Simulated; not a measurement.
Basis sets compared for `C#Cc1ccc(C#Cc2ccc(C#Cc3ccccc3)cc2)cc1`. Total charge 0; singlet. Geometry r2SCAN-D4/def2-SVP. The program on 2 threads of AMD EPYC 7R13 on a shared host and a share (18 GiB) of an NVIDIA H100 80GB HBM3; times are rough, and most runs start from earlier orbitals.

Cartesian coordinates in Å:
```
C 8.2807 -1.8679 5.9144
C 7.3053 -1.6471 5.2184
C 6.1644 -1.3891 4.4046
C 5.3190 -2.4436 3.9957
C 4.2063 -2.1920 3.2024
C 3.8989 -0.8766 2.7881
C 2.7593 -0.6191 1.9749
C 1.7792 -0.4003 1.2740
C 0.6405 -0.1442 0.4593
C -0.6137 0.1438 1.0425
C -1.7249 0.3942 0.2467
C -1.6250 0.3646 -1.1624
C -2.7635 0.6215 -1.9773
C -3.7436 0.8443 -2.6763
C -4.8845 1.1011 -3.4918
C -5.7273 0.0441 -3.8997
C -6.8417 0.3009 -4.6976
C -7.1364 1.6077 -5.1009
C -6.3079 2.6619 -4.7013
C -5.1909 2.4166 -3.9036
C -0.3704 0.0767 -1.7452
C 0.7410 -0.1737 -0.9497
C 4.7449 0.1779 3.1988
C 5.8575 -0.0739 3.9922
H 9.1413 -2.0625 6.5271
H 5.5502 -3.4638 4.3118
H 3.5565 -3.0130 2.8892
H -0.7003 0.1679 2.1317
H -2.6915 0.6165 0.7057
H -5.4930 -0.9751 -3.5820
H -7.4871 -0.5264 -5.0071
H -8.0124 1.8048 -5.7255
H -6.5346 3.6854 -5.0139
H -4.5406 3.2368 -3.5886
H -0.2841 0.0525 -2.8344
H 1.7074 -0.3963 -1.4088
H 4.5137 1.1983 2.8831
H 6.5072 0.7471 4.3055
```

Single mean-field runs in def2-SVP, def2-TZVP are fitted with def2-universal-jkfit.

Binding counts from free atoms (C triplet, H doublet) in the same basis, without a counterpoise term.

| level | functions | energy (Eh) | HOMO (eV) | LUMO (eV) | binding per atom (eV) | wall time |
| --- | --- | --- | --- | --- | --- | --- |
| PBE-D4/def2-SVP | 406 | -921.0347 | -5.54 | -2.32 | 5.75 | 2.7 s |
| PBE0-D4/def2-SVP | 406 | -921.1002 | -6.49 | -1.60 | 5.61 | 4.7 s |

Task: Estimate the rows for PBE-D4/def2-TZVP (with forces), PBE0-D4/def2-TZVP.

Result: 
```csv
level,functions,energy (Eh),HOMO (eV),LUMO (eV),binding per atom (eV),wall time
PBE-D4/def2-TZVP (with forces),828,-922.0038,-5.59,-2.42,5.66,8 s
PBE0-D4/def2-TZVP,828,-922.0601,-6.49,-1.67,5.53,6 s
```
